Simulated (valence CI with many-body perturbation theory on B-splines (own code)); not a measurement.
Results of a calculation; reference values are marked as such.
## From CI to CI+MBPT in Cf⁵⁹⁺

Method: relativistic CI+MBPT: three valence electrons over a frozen Dirac-Fock core [Kr], a basis of 9 s, 9 p, 10 d, 8 f, 5 g, 3 h, 1 i functions for each j, with the one-electron correlation potential Σ1 (screened to all orders), the two-electron term Σ2, the three-electron term Σ3, Breit, model QED; selected single and double excitations, second order for the rest (own B-spline code, finite nucleus).

The last digits are not significant, and no measured levels were compared; by estimate large intervals hold to a few tenths of a per cent, small ones and those within an open d or f shell to about a per cent. The list stops below the first excitations out of the core. Only levels of the ground parity were solved; by the run's estimate the other parity begins above the list, which can be wrong where configurations are misplaced.

Each rung adds one term. CI alone is the Dirac-Coulomb CI over the frozen core; QED comes last and gives the full result, which names the levels. Energies are above (4d3/2^3) J=3/2 on the same rung, in cm⁻¹.

Levels are named by their leading jj configuration (3d3/2^4 stands for four electrons in 3d with j = 3/2), which in mixed levels can hold well under half, so a name can repeat and another be missing. Letters in brackets count levels of one name in rising energy.

```tsv
Level	CI alone	Σ1	Σ2	Σ3	Breit	QED	Full
(4d3/2^2 4d5/2) J=5/2 [a]	623356	+1655	+1096	+77	-11015	+1530	616700
(4d3/2^2 4d5/2) J=3/2	648273	+1650	+282	+524	-10352	+1524	641902
(4d3/2^2 4d5/2) J=9/2	678528	+1677	-2103	+9	-14151	+1529	665487
(4d3/2^2 4d5/2) J=7/2	679236	+1677	-1304	-230	-13098	+1536	667818
(4d3/2^2 4d5/2) J=1/2	675812	+1652	-235	+531	-10785	+1527	668502
(4d3/2^2 4d5/2) J=5/2 [b]	791469	+1676	-2066	-449	-10676	+1545	781500
(4d3/2 4d5/2^2) J=7/2 [a]	1287840	+3302	+1999	+75	-22328	+3058	1273940
(4d3/2 4d5/2^2) J=9/2	1316950	+3320	+465	+122	-24195	+3066	1299730
(4d3/2 4d5/2^2) J=3/2 [a]	1331160	+3300	+2425	-157	-20745	+3060	1319040
(4d3/2 4d5/2^2) J=1/2	1346570	+3304	+1661	+383	-21220	+3063	1333760
(4d3/2 4d5/2^2) J=5/2 [a]	1349710	+3297	+218	-412	-21336	+3053	1334530
(4d3/2 4d5/2^2) J=11/2	1365340	+3336	-2052	-38	-25909	+3064	1343740
(4d3/2 4d5/2^2) J=7/2 [b]	1401220	+3321	-1658	-359	-23269	+3059	1382310
(4d3/2 4d5/2^2) J=5/2 [b]	1401360	+3329	-795	-580	-22173	+3071	1384220
(4d3/2 4d5/2^2) J=3/2 [b]	1492780	+3316	+1343	-812	-20368	+3069	1479330
```

The middle columns are the shifts that each term adds.

(1) How does the ionisation energy move along the ladder, and which term matters most?

Results:

(1) CI alone 3828.1, + Σ1 3831.3, + Σ2 3833.3, + Σ3 3833.3, + Breit 3829.5, + QED 3829.7 eV. The largest step is Breit, -3.8 eV. NIST lists 3828 ± 7 eV (theoretical).

Timing: the calculation behind this took 41 s on one thread of Intel Xeon 6975P-C (Granite Rapids). The host was shared with other jobs.
